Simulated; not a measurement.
Gas-phase electronic energies from the program, PBE0-D4/def2-TZVP geometries. CCSD(T)/CBS adds triple-zeta CCSD(T) − MP2 to the extrapolated MP2 energy (def2 sets, frozen cores). Functionals use def2-TZVPP. def2 core potentials past Kr. For Ge, In outer-core shells are correlated without core-valence functions, which leaves a few kJ/mol of doubt a bond. Scalar relativity is left out up to krypton. Each species was taken in one conformer, which may not be the lowest.

Reaction (redistribution): `[SiH3][GeH3]` + `C[O][In]([CH3])[F]` → `[CH3][In]([F])[GeH3]` + `CO[SiH3]`

CCSD(T)/CBS gives -93.1 kJ/mol.

**Question.** Another level gave -98.6 kJ/mol. Which?
A. CCSD/def2-TZVPP
B. BLYP/def2-TZVPP
C. PBE/def2-TZVPP
D. BHLYP/def2-TZVPP

**Answer.** A. CCSD/def2-TZVPP -98.6, BLYP -92.8, PBE -84.8, BHLYP -109.2 kJ/mol.

Largest T1 diagnostic among the species: 0.016.

From BLYP to BHLYP (50 % exact exchange), in def2-TZVPP and without D4, ΔE moves by −16.4 kJ/mol. In def2-TZVPP, CCSD(T) changes the Hartree–Fock value by +21.1 kJ/mol (the triples alone add +4.6 kJ/mol) and MP2 changes it by +15.2 kJ/mol.

CCSD(T)/CBS has its own doubt, a few kJ/mol and more with outer-core shells, so smaller differences from it don't rank the levels.

Wall-clock times of runs on species here (8 to 11 atoms): PBE0-D4/def2-TZVPP single point (4 runs), 0.8 to 3.5 s each; CCSD(T)/def2-TZVPP single point (4 runs), 10 s to 5.6 min each. They ran on 2 to 4 threads of Arm Neoverse V2 (where recorded). Some hosts were shared, and the program was a development build.
